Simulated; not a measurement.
The numbers below are computed, except where a source is named.
Species: Lr4+. Configuration: [Xe] 4f14 5d10 5f13 6s1 6p6 6f1 (not the ground configuration). Code: a radial shooting solver on a logarithmic mesh with Libxc functionals. Model: scalar-relativistic Kohn-Sham, OLYP, spin-polarised, spherical densities, point nucleus; open shells are filled with parallel spins first (spin-orbit coupling, left out, can overturn this in heavy ions).

Local quantities along the radius. ELF = 1/(1 + alpha^2) is the electron localisation function; alpha = (tau - tau_W)/tau_unif compares the Pauli kinetic energy density with that of the uniform gas (summed over spins). tau is taken from the large components.

r (bohr)     ELF    alpha
0.0004884  1.000  0.01244
0.0006726  1.000  0.01465
0.0009263  1.000  0.01775
0.001276   1.000  0.02233
0.001757   0.999  0.02953
0.002419   0.998  0.04173
0.003305   0.996  0.06357
0.004551   0.988   0.1092
0.006268   0.956   0.2141
0.008632   0.817   0.4728
0.01189    0.491    1.018
0.01637    0.334    1.411
0.02254    0.517   0.9660
0.03104    0.736   0.5988
0.04275    0.668   0.7045
0.05888    0.368    1.310
0.08043    0.502   0.9954
0.1108     0.696   0.6605
0.1525     0.383    1.268
0.2101     0.517   0.9668
0.2893     0.697   0.6596
0.3984     0.312    1.483
0.5486     0.569   0.8698
0.7555     0.580   0.8506
1.04       0.433    1.143
1.433      0.491    1.019
1.973      0.236    1.801
2.696      0.016    7.747
3.712      0.024    6.345
5.112      0.010    9.926
7.04       0.001    34.78
9.696      0.000    402.3

On this mesh the ELF has minima near r = 0.016, 0.059, 0.18, 0.40, 1.0 bohr, which separate the shells, and maxima near 0.036 (0.74), 0.11 (0.70), 0.29 (0.70), 0.64 (0.65), 1.4 (0.49).

The calculation behind this took 0.55 s of wall time on one thread (processor not recorded).
